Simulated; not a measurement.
Born–Oppenheimer molecular dynamics of CH$_{11}$BSi$_{3}$ (16 atoms, charge 0, multiplicity 1). It starts from a relaxed structure.

Method: RKS PBE-D4/STO-3G.

| Property | Result |
| --- | --- |
| ensemble | NVT, Langevin thermostat |
| time step | 1 fs |
| steps asked | 152 |
| set temperature | 1000 K |
| friction | 0.001 /fs |
| masses | H 2.014 u |
| seed | 601649 |

First frame:

```xyz
16
Properties=species:S:1:pos:R:3
B -1.215 -1.421 -0.618
C 0.077 -0.686 -1.006
Si 1.490 -1.358 0.074
Si -0.096 1.192 -0.727
Si -0.624 1.788 1.385
H -1.645 -1.322 0.479
H -1.802 -2.103 -1.383
H 0.357 -0.846 -2.063
H 1.693 -2.777 -0.174
H 2.720 -0.648 -0.247
H 1.188 -1.163 1.484
H 1.167 1.808 -1.119
H -1.105 1.693 -1.651
H 0.401 1.369 2.329
H -0.737 3.236 1.471
H -1.892 1.215 1.809
```

Task: What does the run give?

Result: The run went to its last step.

```json
{
  "steps done": "152",
  "time covered": "152 fs",
  "mean temperature over the second half": "581 K",
  "spread of the potential energy over the second half": "12.8 meV per atom",
  "mean potential energy of the second half above the start": "64.4 meV per atom"
}
```

The mean temperature of the second half is 42 % below the set value. A run of 0.15 ps of so small a system gives no equilibrium averages. Limits of this set-up: minimal basis.

Task: What happens to the structure?

Result: The same pairs are bonded in the first frame and the last. Pairs count as bonded within 1.25 times the sum of covalent radii (0.12 Å more for H–H). This is one draw of velocities; another would differ in detail.

Task: How do temperature and energy run in time?

Result: 
```
time (fs)  T (K)  potential energy less start (eV)
      0.0    938                             0.000
      7.0    457                             0.956
     14.0    304                             1.244
     21.0    388                             1.075
     28.0    604                             0.689
     35.0    576                             0.710
     42.0    534                             0.816
     49.0    375                             1.121
     56.0    466                             1.008
     63.0    593                             0.725
     70.0    616                             0.754
     77.0    498                             1.069
     84.0    383                             1.347
     91.0    460                             1.166
     98.0    499                             1.129
    105.0    735                             0.711
    112.0    700                             0.754
    119.0    418                             1.438
    126.0    603                             0.992
    133.0    727                             0.773
    140.0    573                             1.123
    147.0    642                             1.035
```

Run time: 17 min on 1 thread of AMD EPYC (Zen 3) (shared host), peak memory 0.1 GiB.
